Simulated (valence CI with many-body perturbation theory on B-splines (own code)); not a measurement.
# Level structure of Lv¹⁰⁹⁺

Computed by valence CI with perturbative core correlation (CI+MBPT): five valence electrons over a frozen Dirac-Fock core [He], a basis of 9 s, 9 p, 8 d, 6 f, 3 g, 1 h functions for each j, with the one-electron correlation potential Σ1, the two-electron term Σ2, the three-electron term Σ3, Breit, model QED; selected CI, second order for the rest, scaled by the run's own slope (own B-spline code, finite nucleus).

The last digits are not significant, and no measured levels were compared; by estimate large intervals hold to a few tenths of a per cent, small ones and those within an open d or f shell to about a per cent. Among the levels kept, up to 2300 cm⁻¹ of a level comes from second order outside the variational space, and about a tenth of that is noise between levels of different J, which matters for small intervals. The start configuration was taken from a lighter ion of the sequence.

Levels 1 to 41 of 41, with energies above the lowest level, (2s^2 2p1/2^2 2p3/2) J=3/2. "Leading %" is the weight of the configuration and term that name the level; weights of strongly mixed levels are sums over their largest components and can fall short, so below about 35 % the name and the second component can differ from the true leading terms, or belong to a minority configuration. In the jj column 3d3/2^4 stands for four electrons in 3d with j = 3/2. Lifetimes count E1, E2, E3, M1 and M2 decay at the calculated energies, and are blank where another channel may lead or the interval is too uncertain; long ones can be off by a factor of two.

```
No.  Configuration  Term    J  E (× 10³ cm⁻¹)  Leading %      g  Lifetime     Second component                      Leading jj
  1        2s2.2p3   2P°  3/2            0.00         50  1.244               28 % 2s2.2p3 2D°      2s^2 2p1/2^2 2p3/2 (100 %)
  2        2s2.2p3   4S°  3/2          110180         56  1.387   53.3 fs     44 % 2s2.2p3 2D°      2s^2 2p1/2 2p3/2^2 (100 %)
  3        2s2.2p3   2D°  5/2          110250        100  1.094    250 fs                           2s^2 2p1/2 2p3/2^2 (100 %)
  4        2s2.2p3   2P°  1/2          111250        100  0.508   98.8 fs                           2s^2 2p1/2 2p3/2^2 (100 %)
  5         2s.2p4    4P  5/2          114750         67  1.366   2.13 fs       33 % 2s.2p4 2D      2s 2p1/2^2 2p3/2^2 (100 %)
  6         2s.2p4    2S  1/2          116500         66  1.860    661 as       23 % 2s.2p4 4P      2s 2p1/2^2 2p3/2^2 (100 %)
  7         2s.2p4    2P  3/2          116540         55  1.119    338 as       34 % 2s.2p4 2D      2s 2p1/2^2 2p3/2^2 (100 %)
  8     2s2.2p2.3s    4P  1/2          161370         45  1.943    378 as   33 % 2s2.2p2.3s 2S         2s^2 2p1/2^2 3s (100 %)
  9     2s2.2p2.3p   2P°  1/2          162780         48  0.602   25.8 fs  37 % 2s2.2p2.3p 4D°      2s^2 2p1/2^2 3p1/2 (100 %)
 10     2s2.2p2.3p   2P°  3/2          195290         37  1.294   3.84 fs  19 % 2s2.2p2.3p 4D°      2s^2 2p1/2^2 3p3/2 (100 %)
 11     2s2.2p2.3d    2D  3/2          196500         44  0.758    558 as   31 % 2s2.2p2.3d 4F      2s^2 2p1/2^2 3d3/2 (100 %)
 12     2s2.2p2.3d    2D  5/2          202670         38  1.163    105 as   17 % 2s2.2p2.3d 4D      2s^2 2p1/2^2 3d5/2 (100 %)
 13        2s2.2p3   2P°  3/2          222300         50  1.238   15.8 fs     28 % 2s2.2p3 2D°             2s^2 2p3/2^3 (99 %)
 14         2s.2p4    4P  3/2          225800         88  1.550    672 as        8 % 2s.2p4 2D        2s 2p1/2 2p3/2^3 (100 %)
 15         2s.2p4    2D  5/2          226040         67  1.214    682 as       33 % 2s.2p4 4P        2s 2p1/2 2p3/2^3 (100 %)
 16         2s.2p4    2D  3/2          227370         59  0.915    287 as       41 % 2s.2p4 2P        2s 2p1/2 2p3/2^3 (100 %)
 17         2s.2p4    2P  1/2          227410         66  1.287    284 as       34 % 2s.2p4 4P        2s 2p1/2 2p3/2^3 (100 %)
 18            2p5   2P°  3/2          232570         99  1.241    229 as                               2p1/2^2 2p3/2^3 (99 %)
 19     2s2.2p2.4s    4P  1/2          251140         45  1.970    579 as   33 % 2s2.2p2.4s 2S         2s^2 2p1/2^2 4s (100 %)
 20     2s2.2p2.4p   2P°  1/2          251660         48  0.632    915 as  37 % 2s2.2p2.4p 4D°      2s^2 2p1/2^2 4p1/2 (100 %)
 21     2s2.2p2.4p   2P°  3/2          264990         37  1.311   4.09 fs  19 % 2s2.2p2.4p 4D°      2s^2 2p1/2^2 4p3/2 (100 %)
 22     2s2.2p2.4d    2D  3/2          265470         44  0.776    800 as   31 % 2s2.2p2.4d 4F      2s^2 2p1/2^2 4d3/2 (100 %)
 23     2s2.2p2.4d    2D  5/2          268120         38  1.179    240 as   17 % 2s2.2p2.4d 4D      2s^2 2p1/2^2 4d5/2 (100 %)
 24     2s2.2p2.4f   2F°  5/2          268270         43  0.835    450 as  29 % 2s2.2p2.4f 4G°      2s^2 2p1/2^2 4f5/2 (100 %)
 25     2s2.2p2.4f   2F°  7/2          269450         39  1.123    474 as  17 % 2s2.2p2.4f 2G°      2s^2 2p1/2^2 4f7/2 (100 %)
 26     2s2.2p2.3s    4P  3/2          272060         88  1.605    660 as    9 % 2s2.2p2.3s 2P     2s^2 2p1/2 2p3/2 3s (100 %)
 27     2s2.2p2.3s    2D  5/2          272110         66  1.235    597 as   34 % 2s2.2p2.3s 4P     2s^2 2p1/2 2p3/2 3s (100 %)
 28     2s2.2p2.3s    2P  1/2          272210         67  1.250    287 as   33 % 2s2.2p2.3s 4P     2s^2 2p1/2 2p3/2 3s (100 %)
 29     2s2.2p2.3s    2D  3/2          272260         64  0.872    300 as   36 % 2s2.2p2.3s 2P     2s^2 2p1/2 2p3/2 3s (100 %)
 30     2s2.2p2.3p   4P°  1/2          273350         50  1.695   25.2 fs  28 % 2s2.2p2.3p 4D°  2s^2 2p1/2 2p3/2 3p1/2 (100 %)
 31     2s2.2p2.3p   4D°  3/2          273360         51  1.059   26.3 fs  24 % 2s2.2p2.3p 2D°  2s^2 2p1/2 2p3/2 3p1/2 (100 %)
 32     2s2.2p2.3p   2F°  5/2          273370         51  0.968   28.8 fs  30 % 2s2.2p2.3p 2D°  2s^2 2p1/2 2p3/2 3p1/2 (100 %)
 33     2s2.2p2.3p   2P°  3/2          274480         43  1.241   8.87 fs  21 % 2s2.2p2.3p 2D°   2s^2 2p1/2 2p3/2 3p1/2 (97 %)
 34      2s.2p3.3s   4P°  5/2          276080         50  1.507    745 as   23 % 2s.2p3.3s 6S°     2s 2p1/2^2 2p3/2 3s (100 %)
 35      2s.2p3.3s   2P°  3/2          276640         34  1.339    311 as   20 % 2s.2p3.3s 4S°      2s 2p1/2^2 2p3/2 3s (98 %)
 36      2s.2p3.3p    2D  5/2          277560         28  1.240    210 as    19 % 2s.2p3.3p 4D  2s 2p1/2^2 2p3/2 3p1/2 (100 %)
 37      2s.2p3.3p    4P  3/2          277650         30  1.561    518 as    18 % 2s.2p3.3p 6P  2s 2p1/2^2 2p3/2 3p1/2 (100 %)
 38      2s.2p3.3s   2P°  1/2          277660         44  0.798    197 as   28 % 2s.2p3.3s 4D°     2s 2p1/2^2 2p3/2 3s (100 %)
 39      2s.2p3.3s   2P°  3/2          277930         42  1.320    323 as   20 % 2s.2p3.3s 4S°      2s 2p1/2^2 2p3/2 3s (99 %)
 40      2s.2p3.3p    2P  1/2          279020         37  1.243    149 as    19 % 2s.2p3.3p 4P  2s 2p1/2^2 2p3/2 3p1/2 (100 %)
 41      2s.2p3.3p    2D  3/2          279030         37  0.920    208 as    20 % 2s.2p3.3p 4F  2s 2p1/2^2 2p3/2 3p1/2 (100 %)
```

The ionisation energy to 2s2.2p2 3P_0 of the next ion comes out as 43805 eV. All 41 levels together are meant to be complete up to 284290 × 10³ cm⁻¹.

Run time: the run behind this took 33 s of wall time on one thread of Arm Neoverse N1. The host was shared with other jobs.
